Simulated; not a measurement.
All-electron atom: neutral tennessine in [Rn] 5f14 6d10 7s1 7p6 (a chosen configuration; the ground configuration is not known). Calculated with a radial shooting solver on a logarithmic mesh with Libxc functionals: Dirac Kohn-Sham, PBE, spin-unpolarised, spherical densities, finite nucleus; Fermi nuclear charge, rms radius 6.13 fm (estimated from 0.836 A^(1/3) + 0.57 fm).

Normalised radial functions P(r) = r R(r) (large component), r in bohr:

r,7p1/2,7p3/2
0.002478,0.0464,0.0061
0.004005,0.0644,0.0131
0.006472,0.0870,0.0268
0.01046,0.1076,0.0492
0.0169,0.1044,0.0749
0.02732,0.0388,0.0765
0.04415,-0.0930,0.0086
0.07078,-0.1383,-0.0974
0.1144,0.0841,-0.0442
0.1848,0.1610,0.1441
0.2987,-0.2422,-0.0524
0.4828,0.0314,-0.1544
0.7802,0.3821,0.2827
1.261,-0.4123,0.0257
2.021,-0.7873,-0.5749
3.267,-0.3794,-0.5705
5.279,-0.0636,-0.2233
8.532,-0.0027,-0.0335

7p1/2: eigenvalue -13.570 eV, 5 radial nodes at r = 0.0319, 0.0995, 0.227, 0.472, 1.02 bohr, <r> = 2.17 bohr, 90 % of the charge inside 3.17 bohr. 7p3/2: eigenvalue -5.381 eV, 5 radial nodes at r = 0.0458, 0.127, 0.279, 0.576, 1.28 bohr, <r> = 3.05 bohr, 90 % of the charge inside 4.54 bohr.

Timing: the run behind this took 0.2 s on one thread (processor not recorded).
